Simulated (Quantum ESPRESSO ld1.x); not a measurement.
Values are calculated unless marked as measured or tabulated.
All-electron atom: Fr in [Rn] 7s1 (the NIST ground configuration). Level of theory: Dirac Kohn-Sham, LDA (Slater exchange, VWN5 correlation), spin-unpolarised, spherical densities, point nucleus (ld1.x of Quantum ESPRESSO 7.5).

Unscreened Slater integrals over Kohn-Sham orbitals (hartree). Large and small components are both included. Empty in this configuration: 6d3/2, 6d5/2, 7p1/2, 7p3/2.

integral            value
F0(6d5/2,6d5/2)   0.13593
F2(6d5/2,6d5/2)  0.063039
F4(6d5/2,6d5/2)  0.039310
F0(6d5/2,6d3/2)   0.14112
F2(6d5/2,6d3/2)  0.065245
G2(6d5/2,6d3/2)  0.065134
G4(6d5/2,6d3/2)  0.040620
F0(6d5/2,7p3/2)   0.11648
F2(6d5/2,7p3/2)  0.053380
G1(6d5/2,7p3/2)  0.060141
G3(6d5/2,7p3/2)  0.037598
F0(6d5/2,7p1/2)   0.12618
G3(6d5/2,7p1/2)  0.044141
F0(6d5/2,7s1/2)   0.14972
G2(6d5/2,7s1/2)  0.067682
F0(6d3/2,6d3/2)   0.14692
F2(6d3/2,6d3/2)  0.068099
F0(6d3/2,7p3/2)   0.11928
F2(6d3/2,7p3/2)  0.052741
G1(6d3/2,7p3/2)  0.056857
G3(6d3/2,7p3/2)  0.035916
F0(6d3/2,7p1/2)   0.12983
G1(6d3/2,7p1/2)  0.070488
F0(6d3/2,7s1/2)   0.15608
G2(6d3/2,7s1/2)  0.070534
F0(7p3/2,7p3/2)   0.10672
F2(7p3/2,7p3/2)  0.057291
F0(7p3/2,7p1/2)   0.11293
G2(7p3/2,7p1/2)  0.058560
F0(7p3/2,7s1/2)   0.12536
G1(7p3/2,7s1/2)  0.059535
F0(7p1/2,7p1/2)   0.12080
F0(7p1/2,7s1/2)   0.13755
G1(7p1/2,7s1/2)  0.080772
F0(7s1/2,7s1/2)   0.16741

The calculation behind this took 2 s of wall time on one thread (processor not recorded).
